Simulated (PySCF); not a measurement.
PySCF job for C4H8BN, SMILES CB1C=N[C@H]1C, IEF-PCM-B3LYP/def2-SVP. Geometry optimised at PBE0-D3(BJ)/def2-SVP. The structure was generated by enumeration; whether it is a known compound was not checked.

```python
import numpy as np
from pyscf import gto, scf, dft
from pyscf.solvent import pcm

mol = gto.M(
    atom='''
    C     1.96901349   -0.48463077   -0.48995842
    B     0.77056260    0.01795993    0.37919314
    C     0.30806693    1.41995815    0.78944180
    N    -0.83161384    1.11044360    0.24039544
    C    -0.76939053   -0.38421748    0.36383619
    C    -1.41601662   -1.16290070   -0.75621337
    H     1.68038086   -0.43503224   -1.55500816
    H     2.89127220    0.10033068   -0.36433997
    H     2.18514324   -1.54547894   -0.28306501
    H     0.61002706    2.45642607    0.98188667
    H    -1.19065184   -0.65160760    1.34246555
    H    -1.27753369   -2.24353243   -0.59954742
    H    -0.98178083   -0.90819010   -1.73506053
    H    -2.49841286   -0.96507569   -0.80870222
    ''',
    basis='def2-SVP',
    charge=0,
    spin=0,
    max_memory=1600,
    verbose=3,
)
mf = dft.RKS(mol, xc='b3lyp').density_fit(auxbasis='def2-universal-jkfit')
mf.grids.level = 3
mf.conv_tol = 1e-9
mf.max_cycle = 100
mf.kernel()
res = {}
for name, eps in {'water': 78.355, 'diethylether': 4.24, 'acetone': 20.493}.items():
    s = mf.PCM()
    s.with_solvent.method, s.with_solvent.eps, s.with_solvent.lebedev_order = 'IEF-PCM', eps, 29
    s.kernel(mf.make_rdm1())
    res[name] = (s.e_tot, eps, s.dip_moment(), s.mo_energy, s.converged)
    print(f'{name}: electrostatic solvation free energy {(s.e_tot - mf.e_tot) * 627.509474:.3f} kcal/mol')
```

Program output:

```
converged SCF energy = -236.619223623172

WARN: PCM is an experimental feature. It is still in testing.
Features and APIs may be changed in the future.

converged SCF energy = -236.623433840249
Dipole moment(X, Y, Z, Debye):  1.33107, -0.89784,  0.36365
water: electrostatic solvation free energy -2.642 kcal/mol

WARN: PCM is an experimental feature. It is still in testing.
Features and APIs may be changed in the future.

converged SCF energy = -236.622041518625
Dipole moment(X, Y, Z, Debye):  1.19815, -0.81927,  0.32805
diethylether: electrostatic solvation free energy -1.768 kcal/mol

WARN: PCM is an experimental feature. It is still in testing.
Features and APIs may be changed in the future.

converged SCF energy = -236.623178795942
Dipole moment(X, Y, Z, Debye):  1.30586, -0.88279,  0.35650
acetone: electrostatic solvation free energy -2.482 kcal/mol
```

The run converged.
